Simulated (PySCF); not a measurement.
The complex [V(NCH)4]2+ (charge +2) contains V(II), shell d3. The structure is a model geometry with rigid ligands and bond lengths from ionic radii, not a minimum; coordination tetrahedral, point group Td, metal–donor distances 2.09 Å.

```
13

V     0.000    0.000    0.000
N     1.207    1.207    1.207
C     1.871    1.871    1.871
H     2.494    2.494    2.494
N    -1.207   -1.207    1.207
C    -1.871   -1.871    1.871
H    -2.494   -2.494    2.494
N    -1.207    1.207   -1.207
C    -1.871    1.871   -1.871
H    -2.494    2.494   -2.494
N     1.207   -1.207   -1.207
C     1.871   -1.871   -1.871
H     2.494   -2.494   -2.494
```

Method (PySCF 2.14, density fitting): CASSCF(3,5) with orbitals averaged over all microstates of the shell, strongly contracted NEVPT2 on the averaged canonical orbitals; basis x2c-TZVPall on the metal, x2c-SVPall elsewhere; spin-free X2C; gas phase; spin-orbit coupling by state interaction with the mean-field operator over all roots.

Q: Which term lies lowest, and with what spin?

A: 4T1 (S = 3/2, orbital degeneracy 3), with 1.9 electrons in the lower (e-type) set and 1.1 in the upper (t2-type) set, by NEVPT2.

Q: Where do the spin-allowed transitions within the shell lie?

A: By NEVPT2: 4T2 at 5185 cm⁻¹; 4A2 at 10965 cm⁻¹ (912 nm); 4T1 at 14427 cm⁻¹ (693 nm). The strongest, at 14427 cm⁻¹, has f = 8.2e-04.

Q: Which is the lowest state of another spin?

A: 2E at 7608 cm⁻¹ by NEVPT2; CASSCF alone puts it at 9967 cm⁻¹ above the same ground state.

Q: Give the fitted ligand-field and repulsion parameters.

A: At NEVPT2 level: orbital energies 0, 0, 5660, 5660, 5660 cm⁻¹; 10Dq = 5660 cm⁻¹; B = 682 cm⁻¹; C = 2878 cm⁻¹; B over its free-ion value at the same level 0.838; rms of the fit 349 cm⁻¹; ζ = 157 cm⁻¹ (free ion 174).

Q: What are the magnetic parameters?

A: Degenerate or low-lying orbital states mix with the ground state, so no spin-only Hamiltonian applies. The lowest spin-orbit level is 4-fold; the next lies at 12.0 cm⁻¹. μeff is 3.71 μB at 300 K and 2.07 μB at 10 K; the spin-only value is 3.88 μB.

The geometry is a model, and the complex may not exist in this form. The ground state is orbitally degenerate in this regular structure, which would distort (Jahn–Teller), so its moment is that of the undistorted model.

The job took 28 s on one thread of Arm Neoverse N1 (shared host), with 180 basis functions, launched as `OMP_NUM_THREADS=1 python lf_run.py task.json out`.
